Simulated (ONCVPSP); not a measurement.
**Pseudopotential generation for Er (Z = 68): ONCV, PBE, fully relativistic.**

ONCVPSP 4.0.1 was run on this input:

```
# ATOM AND REFERENCE CONFIGURATION
# atsym  z   nc   nv     iexc    psfile
  Er 68.00    9    4        4      upf
#
#   n    l    f
    1    0    2.00
    2    0    2.00
    2    1    6.00
    3    0    2.00
    3    1    6.00
    3    2   10.00
    4    0    2.00
    4    1    6.00
    4    2   10.00
    4    3   12.00
    5    0    2.00
    5    1    6.00
    6    0    2.00
#
# PSEUDOPOTENTIAL AND OPTIMIZATION
# lmax
    3
#
#   l,   rc,      ep,       ncon, nbas, qcut
    0    1.80    0.00    4    7    8.20
    1    2.30    0.00    4    7    5.10
    2    2.25    0.07    4    9    4.70
    3    1.15    0.00    4    9   13.90
#
# LOCAL POTENTIAL
# lloc, lpopt,  rc(5),   dvloc0
    4    5    0.85    0.00
#
# VANDERBILT-KLEINMAN-BYLANDER PROJECTORs
# l, nproj, debl
    0    2    1.20
    1    2    2.40
    2    2    2.40
    3    2    2.50
#
# MODEL CORE CHARGE
# icmod, fcfact, rcfact
    0    0.00    0.00
#
# LOG DERIVATIVE ANALYSIS
# epsh1, epsh2, depsh
   -3.00    5.00    0.02
#
# OUTPUT GRID
# rlmax, drl
    6.00    0.01
#
# TEST CONFIGURATIONS
# ncnf
    4
# nvcnf
#   n    l    f
    4
    4    3   12.00
    5    0    2.00
    5    1    6.00
    6    0    1.00
#
    4
    4    3   12.00
    5    0    2.00
    5    1    6.00
    6    0    0.00
#
    4
    4    3   11.00
    5    0    2.00
    5    1    6.00
    6    0    0.00
#
    5
    4    3   11.00
    5    0    2.00
    5    1    6.00
    6    0    2.00
    5    2    1.00
#
```

Command:

```bash
oncvpspr.x < Er.dat > Er.out
```

Output (shortened: citation, most of the input echo, consistency checks and plot data are left out):

```
ONCVPSP  (Optimized Norm-Conservinng Vanderbilt PSeudopotential)
relativistic version 4.0.1

#   n    l    f        energy (Ha)
    1    0    2.00    -2.1060654D+03
    2    0    2.00    -3.5360264D+02
    2    1    6.00    -3.0306915D+02    -3.3676594D+02
    3    0    2.00    -7.9226168D+01
    3    1    6.00    -6.4768213D+01    -7.1845781D+01
    3    2   10.00    -5.0613837D+01    -5.2160437D+01
    4    0    2.00    -1.5627597D+01
    4    1    6.00    -1.1086823D+01    -1.2679218D+01
    4    2   10.00    -5.9491018D+00    -6.2384383D+00
    4    3   12.00    -9.7720338D-02    -1.3749969D-01
    5    0    2.00    -1.9023124D+00
    5    1    6.00    -9.1320808D-01    -1.1096120D+00
    6    0    2.00    -1.4085970D-01

Reference configufation results
  iterations    45
  all-electron total energy (Ha)   -1.30997184D+04

Begin loop to  construct optimized pseudo wave functions
and semi-local pseudopoentials for all angular momenta

Calculating optimized projector #   1

 for l=   0

    Fraction of norm inside rc  0.897858
    Optimizing pswf for qcut=   8.20 a_B^-1,  ecut=  33.62 Ha
    Residual kinetic energy error=  1.34D-07 Ha

    Energy error per electron        Cutoff
         Ha          eV             Ha
         0.01000     0.27211       15.62
         0.00100     0.02721       20.25
         0.00010     0.00272       24.17
         0.00001     0.00027       27.41

Calculating optimized projector #   2

 for l=   0

    Fraction of norm inside rc  0.036357
    Optimizing pswf for qcut=   8.20 a_B^-1,  ecut=  33.62 Ha
    Residual kinetic energy error=  1.78D-08 Ha

    Energy error per electron        Cutoff
         Ha          eV             Ha
         0.01000     0.27211       10.98
         0.00100     0.02721       16.96
         0.00010     0.00272       21.62
         0.00001     0.00027       25.62

   Wellstate for l =  1  n =  7 kap= -2
     eigenvalue =   1.4868
     asymptotic potential =   1.9868
     half-point radius =  4.1201

Calculating optimized projector #   1

 for l=   1

    Fraction of norm inside rc  0.908442
    Optimizing pswf for qcut=   5.09 a_B^-1,  ecut=  12.97 Ha
    Residual kinetic energy error=  4.44D-07 Ha

    Energy error per electron        Cutoff
         Ha          eV             Ha
         0.01000     0.27211        6.07
         0.00100     0.02721        8.00
         0.00010     0.00272        9.51
         0.00001     0.00027       10.90

Calculating optimized projector #   2

 for l=   1

    Fraction of norm inside rc  0.183590
    Optimizing pswf for qcut=   5.09 a_B^-1,  ecut=  12.97 Ha
    Residual kinetic energy error=  8.63D-05 Ha

    Energy error per electron        Cutoff
         Ha          eV             Ha
         0.01000     0.27211        5.80
         0.00100     0.02721        7.68
         0.00010     0.00272       12.04
         0.00001     0.00027       33.86

   Wellstate for l =  1  n =  7 kap=  1
     eigenvalue =   1.2904

Calculating optimized projector #   1

 for l=   1

    Fraction of norm inside rc  0.941849
    Optimizing pswf for qcut=   5.09 a_B^-1,  ecut=  12.97 Ha
    Residual kinetic energy error=  4.34D-06 Ha

    Energy error per electron        Cutoff
         Ha          eV             Ha
         0.01000     0.27211        7.09
         0.00100     0.02721        9.18
         0.00010     0.00272       10.93
         0.00001     0.00027       12.42

Calculating optimized projector #   2

 for l=   1

    Fraction of norm inside rc  0.207463
    Optimizing pswf for qcut=   5.09 a_B^-1,  ecut=  12.97 Ha
    Residual kinetic energy error=  3.52D-05 Ha

    Energy error per electron        Cutoff
         Ha          eV             Ha
         0.01000     0.27211        6.83
         0.00100     0.02721        8.97
         0.00010     0.00272       11.29
         0.00001     0.00027       31.59

WARNING wellstate: moderately localized bound state found for n= 5 l=  2
WARNING scattering state with energy  0.05000000
WARNING will be used for the first projector

   Wellstate for l =  2  n =  5 kap= -3
     eigenvalue =   0.0500
     asymptotic potential =   0.5500
     half-point radius =  3.7999

   Wellstate for l =  2  n =  7 kap= -3
     eigenvalue =   2.4500
     asymptotic potential =   2.9500
     half-point radius =  3.8663

Calculating optimized projector #   1

 for l=   2

    Fraction of norm inside rc  0.530420
    Optimizing pswf for qcut=   4.70 a_B^-1,  ecut=  11.03 Ha
    Residual kinetic energy error=  8.90D-05 Ha

    Energy error per electron        Cutoff
         Ha          eV             Ha
         0.01000     0.27211        6.61
         0.00100     0.02721        8.90
         0.00010     0.00272       11.37
         0.00001     0.00027       37.22

Calculating optimized projector #   2

 for l=   2

    Fraction of norm inside rc  0.170436
    Optimizing pswf for qcut=   4.70 a_B^-1,  ecut=  11.03 Ha
    Residual kinetic energy error=  1.49D-03 Ha

    Energy error per electron        Cutoff
         Ha          eV             Ha
         0.01000     0.27211        8.57
         0.00100     0.02721       11.54
         0.00010     0.00272       20.17
         0.00001     0.00027       62.41

   Wellstate for l =  2  n =  5 kap=  2
     eigenvalue =   0.0700

   Wellstate for l =  2  n =  7 kap=  2
     eigenvalue =   2.4357

Calculating optimized projector #   1

 for l=   2

    Fraction of norm inside rc  0.550556
    Optimizing pswf for qcut=   4.70 a_B^-1,  ecut=  11.03 Ha
    Residual kinetic energy error=  1.27D-04 Ha

    Energy error per electron        Cutoff
         Ha          eV             Ha
         0.01000     0.27211        6.86
         0.00100     0.02721        9.15
         0.00010     0.00272       11.87
         0.00001     0.00027       49.38

Calculating optimized projector #   2

 for l=   2

    Fraction of norm inside rc  0.174799
    Optimizing pswf for qcut=   4.70 a_B^-1,  ecut=  11.03 Ha
    Residual kinetic energy error=  1.93D-03 Ha

    Energy error per electron        Cutoff
         Ha          eV             Ha
         0.01000     0.27211        8.87
         0.00100     0.02721       11.89
         0.00010     0.00272       23.64
         0.00001     0.00027       66.98

   Wellstate for l =  3  n =  6 kap= -4
     eigenvalue =   2.4023
     asymptotic potential =   2.9023
     half-point radius =  3.4438

Calculating optimized projector #   1

 for l=   3

    Fraction of norm inside rc  0.805829
    Optimizing pswf for qcut=  13.90 a_B^-1,  ecut=  96.54 Ha
    Residual kinetic energy error=  2.57D-04 Ha

    Energy error per electron        Cutoff
         Ha          eV             Ha
         0.01000     0.27211       78.44
         0.00100     0.02721       88.65
         0.00010     0.00272      255.54

Calculating optimized projector #   2

 for l=   3

    Fraction of norm inside rc  0.048389
    Optimizing pswf for qcut=  13.90 a_B^-1,  ecut=  96.54 Ha
    Residual kinetic energy error=  1.08D-04 Ha

    Energy error per electron        Cutoff
         Ha          eV             Ha
         0.01000     0.27211       73.71
         0.00100     0.02721       86.39
         0.00010     0.00272       97.23
         0.00001     0.00027      223.96

   Wellstate for l =  3  n =  6 kap=  3
     eigenvalue =   2.3625

Calculating optimized projector #   1

 for l=   3

    Fraction of norm inside rc  0.818793
    Optimizing pswf for qcut=  13.90 a_B^-1,  ecut=  96.54 Ha
    Residual kinetic energy error=  1.97D-04 Ha

    Energy error per electron        Cutoff
         Ha          eV             Ha
         0.01000     0.27211       78.67
         0.00100     0.02721       88.50
         0.00010     0.00272      159.80

Calculating optimized projector #   2

 for l=   3

    Fraction of norm inside rc  0.047860
    Optimizing pswf for qcut=  13.90 a_B^-1,  ecut=  96.54 Ha
    Residual kinetic energy error=  1.13D-04 Ha

    Energy error per electron        Cutoff
         Ha          eV             Ha
         0.01000     0.27211       73.86
         0.00100     0.02721       86.53
         0.00010     0.00272       97.45
         0.00001     0.00027      227.29

Construct Vanderbilt / Kleinmman-Bylander projectors

B matrix Hermiticity error, ll=  0  kap= -1
   1   2    1.5057D-04

  Orthonormal projector coefficients  1.7683E+01  1.5522E+00

B matrix Hermiticity error, ll=  1  kap= -2
   1   2   -2.5148D-04

  Orthonormal projector coefficients  1.3137E+01  8.0964E-01

B matrix Hermiticity error, ll=  1  kap=  1
   1   2   -2.9178D-04

  Orthonormal projector coefficients  1.3605E+01  8.6866E-01

B matrix Hermiticity error, ll=  2  kap= -3
   1   2   -1.7046D-04

  Orthonormal projector coefficients  1.0418E+01  1.0681E+00

B matrix Hermiticity error, ll=  2  kap=  2
   1   2   -1.7441D-04

  Orthonormal projector coefficients  1.2096E+01  1.4640E+00

B matrix Hermiticity error, ll=  3  kap= -4
   1   2   -4.9454D-04

  Orthonormal projector coefficients -1.4976E+01 -6.1075E+00

B matrix Hermiticity error, ll=  3  kap=  3
   1   2   -5.0531D-04

  Orthonormal projector coefficients -1.5098E+01 -6.1848E+00

 Orthonormal scalar projector coefficients, l =  1
  1.3277E+01  8.3060E-01  1.4274E-02  2.1862E-04

 Orthonormal spin-orbit projector coefficients, l =  1
 -8.6255E-01  4.2505E-01  9.0092E-02 -4.1675E-03

 Orthonormal scalar projector coefficients, l =  2
  1.1064E+01  1.2455E+00  5.4251E-03  4.6645E-05

 Orthonormal spin-orbit projector coefficients, l =  2
 -8.9603E-01  5.1732E-02  1.6611E-02 -2.0129E-03

 Orthonormal scalar projector coefficients, l =  3
 -1.5028E+01 -6.1406E+00 -3.2689E-06 -1.1405E-06

 Orthonormal spin-orbit projector coefficients, l =  3
  3.5428E-02  2.2071E-02 -4.6282E-04 -1.0563E-04

Pseudoatom total energy -186.112988

Diagnostic tests using Vanderbilt-Kleinman-Bylander pseudopotentials
  relativistic with J = L +/- 1/2 projectors

   l  kap   rcore       rmatch      e in        delta e    norm test   slope test

   0  -1   1.8083025   1.8632065  -1.9023124   0.0000010   1.0001516   1.0001520
   0  -1   1.8083025   1.8632065  -0.1408597   0.0000023   1.0000401   1.0000329

   1  -2   2.3109380   2.3811031  -0.9132081  -0.0000014   1.0000391   1.0000421
   1   1   2.3109380   2.3811031  -1.1096120  -0.0000001   1.0000797   1.0000763
   1  -2   2.3109380   2.3811031   1.4867919   0.0000220   1.0000856   1.0000856
   1   1   2.3109380   2.3811031   1.4326512   0.0000038   1.0012009   1.0012009

   2  -3   2.2562976   2.3248036   0.0500000   0.0000009   1.0000557   1.0000557
   2   2   2.2562976   2.3248036   0.0357076   0.0000018   1.0000575   1.0000575
   2  -3   2.2562976   2.3248036   2.4500000   0.0000398   1.0002170   1.0002170
   2   2   2.2562976   2.3248036   2.4352771   0.0000422   1.0002125   1.0002125

   3  -4   1.1545760   1.1896314  -0.0977203  -0.0000149   1.0003262   1.0003662
   3   3   1.1545760   1.1896314  -0.1374997   0.0000295   1.0003641   1.0002537
   3  -4   1.1545760   1.1896314   2.4022797   0.0000811   1.0005787   1.0005787
   3   3   1.1545760   1.1896314   2.3980413   0.0001096   1.0005666   1.0005666

Diagnostic tests using Vanderbilt-Kleinman-Bylander pseudopotentials
  relativistic with scalar and spin-orbit non-local projectors

   l  kap   rcore       rmatch      e in        delta e    norm test   slope test

   0  -1   1.8083025   1.8632065  -1.9023124   0.0000010   1.0001516   1.0001520
   0  -1   1.8083025   1.8632065  -0.1408597   0.0000023   1.0000401   1.0000329

   1  -2   2.3109380   2.3811031  -0.9132081  -0.0000016   1.0000397   1.0000425
   1   1   2.3109380   2.3811031  -1.1096120  -0.0000005   1.0000808   1.0000771
   1  -2   2.3109380   2.3811031   1.4867919   0.0000159   1.0000860   1.0000860
   1   1   2.3109380   2.3811031   1.4326512  -0.0000025   1.0012088   1.0012088

   2  -3   2.2562976   2.3248036   0.0500000  -0.0017962   1.0005680   1.0005680
   2   2   2.2562976   2.3248036   0.0357076  -0.0018206   1.0005730   1.0005730
   2  -3   2.2562976   2.3248036   2.4500000  -0.0007588   0.9996465   0.9996465
   2   2   2.2562976   2.3248036   2.4352771  -0.0006493   0.9996782   0.9996782

   3  -4   1.1545760   1.1896314  -0.0977203  -0.0000148   1.0003262   1.0003662
   3   3   1.1545760   1.1896314  -0.1374997   0.0000296   1.0003641   1.0002537
   3  -4   1.1545760   1.1896314   2.4022797   0.0000812   1.0005787   1.0005787
   3   3   1.1545760   1.1896314   2.3980413   0.0001097   1.0005666   1.0005666

Ghost test for J = L + 1/2

 Testing for bound ghosts
   n   l    E NL Schr. Eq   E Basis Diag.   E Cutoff

       0                      -13.981375     58.02  WARNING - GHOST(-)
   1   0       -1.902311       -1.902286     58.02
   2   0       -0.140857       -0.057719     58.02

   2   1       -0.913209       -0.913189     42.00

   3   2       -0.031189       -0.012814     86.94

   4   3       -0.097735       -0.092679    370.42

 Testing for highly-localized positive-energy ghosts
       l    <radius>/rc     E Basis Diag.   E Cutoff

       1        0.201846        0.285371     42.00  WARNING - GHOST(+)

       2        0.824436        9.218581     86.94  WARNING - GHOST(+)

Ghost test for J = L - 1/2

 Testing for bound ghosts
   n   l    E NL Schr. Eq   E Basis Diag.   E Cutoff

       0                      -13.981375     58.02  WARNING - GHOST(-)
   1   0       -1.902311       -1.902286     58.02
   2   0       -0.140857       -0.057719     58.02

   2   1       -1.109612       -1.109584     42.00

   3   2       -0.037993       -0.022410     86.94

   4   3       -0.137470       -0.133291    370.42

 Testing for highly-localized positive-energy ghosts
       l    <radius>/rc     E Basis Diag.   E Cutoff

       1        0.184167        1.509538     42.00  WARNING - GHOST(+)

       2        0.631953       11.280482     86.94  WARNING - GHOST(+)

Test configuration 0

   n   l kap    f        eae           eps        diff
   1   0  -1  2.0000-2106.06539218
   2   0  -1  2.0000 -353.60263672
   2   1  -2  4.0000 -303.06915184
   2   1   1  2.0000 -336.76594285
   3   0  -1  2.0000  -79.22616810
   3   1  -2  4.0000  -64.76821254
   3   1   1  2.0000  -71.84578133
   3   2  -3  6.0000  -50.61383725
   3   2   2  4.0000  -52.16043691
   4   0  -1  2.0000  -15.62759715
   4   1  -2  4.0000  -11.08682259
   4   1   1  2.0000  -12.67921768
   4   2  -3  6.0000   -5.94910177
   4   2   2  4.0000   -6.23843834
   4   3  -4  6.8571   -0.09772034   -0.09773523   -1.49E-05
   4   3   3  5.1429   -0.13749969   -0.13747016    2.95E-05
   5   0  -1  2.0000   -1.90231244   -1.90231149    9.51E-07
   5   1  -2  4.0000   -0.91320808   -0.91320949   -1.41E-06
   5   1   1  2.0000   -1.10961197   -1.10961207   -1.05E-07
   6   0  -1  2.0000   -0.14085970   -0.14085735    2.34E-06

    Total energies and differences
      AE_ref= -1.30997184E+04  AE_tst= -1.30997184E+04  dif=  0.00E+00
      PS_ref= -1.86112988E+02  PS_tst= -1.86112988E+02  dif=  1.68E-11
      PSP excitation error= -1.68E-11

Test configuration 1

   n   l kap    f        eae           eps        diff
   1   0  -1  2.0000-2106.30789557
   2   0  -1  2.0000 -353.84403705
   2   1  -2  4.0000 -303.31066348
   2   1   1  2.0000 -337.00756826
   3   0  -1  2.0000  -79.46618231
   3   1  -2  4.0000  -65.00823498
   3   1   1  2.0000  -72.08587192
   3   2  -3  6.0000  -50.85399208
   3   2   2  4.0000  -52.40062131
   4   0  -1  2.0000  -15.86812155
   4   1  -2  4.0000  -11.32761604
   4   1   1  2.0000  -12.91981837
   4   2  -3  6.0000   -6.19015216
   4   2   2  4.0000   -6.47942218
   4   3  -4  6.8571   -0.33926065   -0.33932339   -6.27E-05
   4   3   3  5.1429   -0.37909050   -0.37912012   -2.96E-05
   5   0  -1  2.0000   -2.14657292   -2.14634901    2.24E-04
   5   1  -2  4.0000   -1.15679186   -1.15651363    2.78E-04
   5   1   1  2.0000   -1.35362726   -1.35331972    3.08E-04
   6   0  -1  1.0000   -0.33285573   -0.33280399    5.17E-05

    Total energies and differences
      AE_ref= -1.30997184E+04  AE_tst= -1.30994826E+04  dif=  2.36E-01
      PS_ref= -1.86112988E+02  PS_tst= -1.85878336E+02  dif=  2.35E-01
      PSP excitation error=  1.09E-03

Test configuration 2

   n   l kap    f        eae           eps        diff
   1   0  -1  2.0000-2106.59359511
   2   0  -1  2.0000 -354.12759756
   2   1  -2  4.0000 -303.59437684
   2   1   1  2.0000 -337.29147545
   3   0  -1  2.0000  -79.74750235
   3   1  -2  4.0000  -65.28956303
   3   1   1  2.0000  -72.36730988
   3   2  -3  6.0000  -51.13552509
   3   2   2  4.0000  -52.68220133
   4   0  -1  2.0000  -16.15022546
   4   1  -2  4.0000  -11.61011816
   4   1   1  2.0000  -13.20203334
   4   2  -3  6.0000   -6.47301724
   4   2   2  4.0000   -6.76219067
   4   3  -4  6.8571   -0.62243678   -0.62265168   -2.15E-04
   4   3   3  5.1429   -0.66234992   -0.66254888   -1.99E-04
   5   0  -1  2.0000   -2.43313001   -2.43265112    4.79E-04
   5   1  -2  4.0000   -1.44078094   -1.44016520    6.16E-04
   5   1   1  2.0000   -1.63890065   -1.63821774    6.83E-04
   6   0  -1  0.0000   -0.54674614   -0.54674614    0.00E+00

    Total energies and differences
      AE_ref= -1.30997184E+04  AE_tst= -1.30990430E+04  dif=  6.75E-01
      PS_ref= -1.86112988E+02  PS_tst= -1.85439050E+02  dif=  6.74E-01
      PSP excitation error=  1.40E-03

Test configuration 3

psatom_r: WARNING lschvkbb convergence error n,l,kap,iter=   4   3  -4

ea(ii),et,emin,emax -9.773523E-02 -1.075088E-01 -1.075088E-01 -1.075088E-01

psatom_r: WARNING lschvkbb convergence error n,l,kap,iter=   4   3  -4

ea(ii),et,emin,emax -9.773523E-02 -8.796171E-02 -8.796171E-02 -8.796171E-02

psatom_r: WARNING lschvkbb convergence error n,l,kap,iter=   1   0  -1

ea(ii),et,emin,emax -1.916036E+00 -2.107639E+00 -2.107639E+00 -2.107639E+00

psatom_r: WARNING lschvkbb convergence error n,l,kap,iter=   2   1  -2

ea(ii),et,emin,emax -9.258467E-01 -1.018431E+00 -1.018431E+00 -1.018431E+00

psatom_r: WARNING lschvkbb convergence error n,l,kap,iter=   2   0  -1

ea(ii),et,emin,emax -1.478833E-01 -1.626716E-01 -1.626716E-01 -1.626716E-01
run_config_r: WARNING for fully non-local PS atom,
 WARNING no output for configuration 4

Test configuration 4

psatom_r: WARNING lschvkbb convergence error n,l,kap,iter=   4   3  -4

ea(ii),et,emin,emax -9.773523E-02 -1.075088E-01 -1.075088E-01 -1.075088E-01

psatom_r: WARNING lschvkbb convergence error n,l,kap,iter=   4   3  -4

ea(ii),et,emin,emax -9.773523E-02 -8.796171E-02 -8.796171E-02 -8.796171E-02

psatom_r: WARNING lschvkbb convergence error n,l,kap,iter=   1   0  -1

ea(ii),et,emin,emax -1.910294E+00 -2.101323E+00 -2.101323E+00 -2.101323E+00

psatom_r: WARNING lschvkbb convergence error n,l,kap,iter=   2   1  -2

ea(ii),et,emin,emax -9.202117E-01 -1.012233E+00 -1.012233E+00 -1.012233E+00

psatom_r: WARNING lschvkbb convergence error n,l,kap,iter=   2   0  -1

ea(ii),et,emin,emax -1.437893E-01 -1.581682E-01 -1.581682E-01 -1.581682E-01
run_config_r: WARNING for fully non-local PS atom,
 WARNING no output for configuration 5
```

Note: ghosts flagged at negative energy: s at -380.5 eV; GHOST(+) flagged for p3/2 at 7.8 eV, p1/2 at 41.1 eV, d5/2 at 250.9 eV, d3/2 at 307.0 eV. A true bound ghost makes a file unfit for plane-wave use.

The run took about 6.2 s on one core of a shared server CPU.
